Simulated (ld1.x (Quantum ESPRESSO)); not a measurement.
## uranium PAW: all-electron and pseudo phase curves

U (Z = 92), PAW, made with ld1.x (Quantum ESPRESSO) 7.5 (LDA (PZ), scalar-relativistic). Core [Xe] 4f14 5d10, reference 5f3 6s2 6p6 6d1 7s2 7p0. Waves: 6s (bound): rcut 2.05, rcutus 2.25 bohr; 7s (bound): rcut 2.05, rcutus 2.25 bohr; 6p (bound): rcut 2.35, rcutus 3.25 bohr; 7p (bound, empty): rcut 2.35, rcutus 3.25 bohr; 6d (bound): rcut 3.00, rcutus 3.25 bohr; 6d channel at 0.15 Ry: rcut 3.00, rcutus 3.25 bohr; 5f (bound): rcut 1.50, rcutus 1.80 bohr; 5f channel at 0.4 Ry: rcut 1.50, rcutus 1.80 bohr. Local part: all-electron potential smoothed inside 1.75 bohr (lloc = -2). Core correction: a·sin(br)/r model core inside 1.55 bohr. Augmentation charge: BESSEL, radius 1.25 bohr.

The phase is arctan(r·u′/u) with u = r·R(r), unwrapped; energies in Ry, scanned from -6 to 5 Ry. A pole is an energy at which the radial function vanishes at the test radius. The pseudo phase is shifted by a multiple of π to meet the all-electron one at the reference energy, and phase errors are pseudo minus all-electron; the curves can meet again beyond the range given. Levels narrower than the energy grid can be missing from the lists of poles.

Problem. For each channel, where are the poles, and over which energies does the pseudopotential scatter like the atom?

Solution.

| channel | radius (bohr) | reference energy (Ry) | poles, all-electron | poles, pseudo | unbroken range about the reference energy with phases within 0.05 rad | phase error 1 Ry above the reference energy (rad) |
| --- | --- | --- | --- | --- | --- | --- |
| s | 3.57 | -0.32 | -3.52, 1.08 | -3.52, 1.05, 3.82 | below 2.3 | -0.002 |
| p | 3.57 | -0.09 | -1.65, 2.34 | -3.67, -1.65, 2.03 | -3.5 to 0.4 | -0.047 |
| d | 3.57 | -0.18 | 0.35, 4.35 | 0.35, 3.71 | below 1.7 | -0.001 |
| f | 3.57 | -0.26 | -0.21, 2.67 | -0.20, 2.67 | the whole range | +0.000 |

The ghost test of this file was not conclusive. Its overlap operator is not positive definite in a basis up to 400 Ry (lowest eigenvalue p -0.14), so the file is unfit for use: the generalised eigenproblem breaks down once the basis is large enough, and its test numbers describe a broken file.

Phases in the f channel:

| E (Ry) | all-electron | pseudo |
| --- | --- | --- |
| -6.00 | 1.460 | 1.460 |
| -5.48 | 1.455 | 1.455 |
| -4.96 | 1.449 | 1.449 |
| -4.44 | 1.443 | 1.443 |
| -3.92 | 1.435 | 1.435 |
| -3.40 | 1.426 | 1.426 |
| -2.88 | 1.415 | 1.415 |
| -2.36 | 1.400 | 1.400 |
| -1.84 | 1.381 | 1.381 |
| -1.32 | 1.352 | 1.352 |
| -0.80 | 1.297 | 1.297 |
| -0.28 | -0.511 | -0.498 |
| 0.24 | -1.908 | -1.908 |
| 0.76 | -2.247 | -2.247 |
| 1.28 | -3.754 | -3.754 |
| 1.80 | -4.475 | -4.475 |
| 2.32 | -4.649 | -4.649 |
| 2.84 | -4.738 | -4.738 |
| 3.36 | -4.816 | -4.816 |
| 3.88 | -4.927 | -4.927 |
| 4.40 | -5.267 | -5.265 |
| 4.92 | -7.098 | -7.091 |

Cost: the run behind this took 3 s of wall time on one thread (processor not recorded).
